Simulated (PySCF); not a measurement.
A series of related molecules.

All values: PBE0/pcSseg-1 (PySCF) at GFN2-xTB geometries, gas phase, one conformer each.

(1) Rank by HOMO–LUMO gap, lowest first.
A. `S=[P@@H](c1ccsc1)COC`
B. `S=[PH2]c1ccsc1`
C. `c1cc([P@@H](/C=C\C)=S)cs1`

(2) Rank by the highest IAO charge on any atom, lowest value first.
A. `C/C=C\[P@@H](=S)c1ccsc1`
B. `c1cc([P@@H](CO)=S)cs1`
C. `C[P@@H](=S)c1ccsc1`
D. `S=[PH2]C1=CSC=C1`

(3) Rank by HOMO energy, highest first.
A. `CCC[P@@H](=S)c1ccsc1`
B. `S=[PH2]c1ccsc1`
C. `N#CCC[P@@H](=S)c1ccsc1`

Answers

(1) C (5.33 eV), B (5.55 eV), A (5.72 eV).

(2) D (+0.847 e), B (+0.943 e), A (+0.970 e), C (+0.989 e).

(3) A (-6.57 eV), B (-6.70 eV), C (-6.93 eV).

All values together:

```csv
SMILES,change,formula,μ (D),HOMO (eV),LUMO (eV),lowest IAO charge (e),highest IAO charge (e),lowest Hirshfeld charge (e),highest Hirshfeld charge (e)
S=[PH2]c1ccsc1,parent,C4H5PS2,4.24,-6.70,-1.15,-0.579 (S),+0.847 (P),-0.324 (S),+0.295 (P)
C#CC[P@@H](=S)c1ccsc1,H replaced by propargyl,C7H7PS2,3.99,-6.70,-1.12,-0.589 (S),+0.981 (P),-0.315 (S),+0.326 (P)
CCC[P@@H](=S)c1ccsc1,H replaced by nPr,C7H11PS2,4.09,-6.57,-1.03,-0.601 (S),+0.966 (P),-0.302 (S),+0.323 (P)
C/C=C\[P@@H](=S)c1ccsc1,H replaced by propenyl,C7H9PS2,4.40,-6.48,-1.15,-0.601 (S),+0.970 (P),-0.313 (S),+0.317 (P)
OC[P@@H](=S)c1ccsc1,H replaced by CH2OH,C5H7OPS2,4.29,-6.81,-1.18,-0.604 (S),+0.943 (P),-0.308 (S),+0.309 (P)
COC[P@@H](=S)c1ccsc1,H replaced by CH2OCH3,C6H9OPS2,4.84,-6.63,-0.91,-0.607 (S),+0.981 (P),-0.322 (S),+0.315 (P)
C[P@@H](=S)c1ccsc1,H replaced by CH3,C5H7PS2,4.67,-6.58,-0.99,-0.655 (C),+0.989 (P),-0.324 (S),+0.324 (P)
N#CCC[P@@H](=S)c1ccsc1,H replaced by C2H4CN,C7H8NPS2,5.50,-6.93,-1.30,-0.593 (S),+0.966 (P),-0.295 (S),+0.321 (P)
```

Conformers: `[S:1]=[PH2:2][c:3]1[cH:4][cH:5][s:6][cH:7]1` with S1–P2–C3–C4 54°; `[CH:1]#[C:2][CH2:3][P@@H:4](=[S:5])[c:6]1[cH:7][cH:8][s:9][cH:10]1` with C2–C3–P4–S5 -174°, C3–P4–C6–C7 -93°; `[CH3:1][CH2:2][CH2:3][P@@H:4](=[S:5])[c:6]1[cH:7][cH:8][s:9][cH:10]1` with C1–C2–C3–P4 63°, C2–C3–P4–S5 46°, C3–P4–C6–C7 -92°; `[CH3:1]/[CH:2]=[CH:3]\[P@@H:4](=[S:5])[c:6]1[cH:7][cH:8][s:9][cH:10]1` with C2–C3–P4–S5 -70°, C3–P4–C6–C7 -143°; `[OH:1][CH2:2][P@@H:3](=[S:4])[c:5]1[cH:6][cH:7][s:8][cH:9]1` with H–O1–C2–P3 -53°, O1–C2–P3–S4 55°, C2–P3–C5–C6 61°; `[CH3:1][O:2][CH2:3][P@@H:4](=[S:5])[c:6]1[cH:7][cH:8][s:9][cH:10]1` with C1–O2–C3–P4 179°, O2–C3–P4–S5 169°, C3–P4–C6–C7 58°; `[CH3:1][P@@H:2](=[S:3])[c:4]1[cH:5][cH:6][s:7][cH:8]1` with C1–P2–C4–C5 60°; `[N:1]#[C:2][CH2:3][CH2:4][P@@H:5](=[S:6])[c:7]1[cH:8][cH:9][s:10][cH:11]1` with C2–C3–C4–P5 64°, C3–C4–P5–S6 53°, C4–P5–C7–C8 -95°.

Problem. Give the shifts from the parent, `S=[PH2]c1ccsc1`.

Solution. 
| SMILES | change in μ (D) | change in HOMO (eV) | change in LUMO (eV) |
| --- | --- | --- | --- |
| C#CC[P@@H](=S)c1ccsc1 | -0.25 | 0.00 | +0.03 |
| CCC[P@@H](=S)c1ccsc1 | -0.15 | +0.13 | +0.12 |
| C/C=C\[P@@H](=S)c1ccsc1 | +0.16 | +0.22 | 0.00 |
| OC[P@@H](=S)c1ccsc1 | +0.05 | -0.11 | -0.03 |
| COC[P@@H](=S)c1ccsc1 | +0.60 | +0.07 | +0.24 |
| C[P@@H](=S)c1ccsc1 | +0.43 | +0.12 | +0.16 |
| N#CCC[P@@H](=S)c1ccsc1 | +1.26 | -0.23 | -0.15 |

Timing: 8 timed runs behind this (PBE0/pcSseg-1 NMR shielding; inputs of 12 to 21 atoms) needed 21 s to 2.9 min of wall time each (median 94 s), on one thread of Arm Neoverse V1 (where recorded). Some hosts were shared, so the times are rough.
